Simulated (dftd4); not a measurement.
C6H11N2, charge -1, singlet, geometry from GFN2-xTB (a state made from the parent by changing its charge); D4 for r2scan in dftd4 4.2.0.

The dftd4 input:
```
$ dftd4 mol.xyz --func r2scan --charge -1 --json dftd4.json --noedisp

# file mol.xyz
19

C     -1.35478424    -0.32057441     1.63004056
C     -1.07756315    -0.22688917     0.11633367
C     -2.01169093    -1.20509723    -0.61434423
C     -1.37743007     1.20367267    -0.36193770
N      0.27566245    -0.61836612    -0.22694756
C      1.29040269    -0.01790131     0.29349956
C      2.59037517     0.04531759    -0.42718374
N      2.96944616     1.18744988    -0.66190595
H     -2.39584031    -0.07969580     1.84936242
H     -1.14255768    -1.32918864     1.98126033
H     -0.71528809     0.37192070     2.17295069
H     -3.05868894    -0.95837036    -0.43372325
H     -1.82053476    -2.21981762    -0.27263143
H     -1.81322385    -1.16447791    -1.68221941
H     -0.68583867     1.90072135     0.10630165
H     -2.40023133     1.49568559    -0.11697651
H     -1.23572690     1.26484727    -1.43900997
H      1.17516755     0.79407832     1.03532982
H      3.02114578    -0.93045796    -0.79711868
```

**Question.** Write the output that dftd4 gives for this input, abridged.

**Answer.** 
```
                    ____  _____ _____     ____  _  _
      -------------|  _ \|  ___|_   _|---|  _ \| || |------------
     |             | | | | |_    | | ___ | | | | || |_           |
     |             | |_| |  _|   | ||___|| |_| |__   _|          |
     |             |____/|_|     |_|     |____/   |_|            |
     |             ===================================           |
     |            E. Caldeweyher, S. Ehlert & S. Grimme          |
     |          Mulliken Center for Theoretical Chemistry        |
     |                    University of Bonn                     |
      -----------------------------------------------------------

Rational (Becke-Johnson) damping: r2scan-D4-ATM
---------------------
  s6         1.0000
  s8         0.6019
  s9         1.0000
  a1         0.5156
  a2         5.7734
 alp        16.0000
--------------------

Dispersion energy:      -5.1027428997695E-03 Eh

[Info] JSON dump of results written to 'dftd4.json'
```
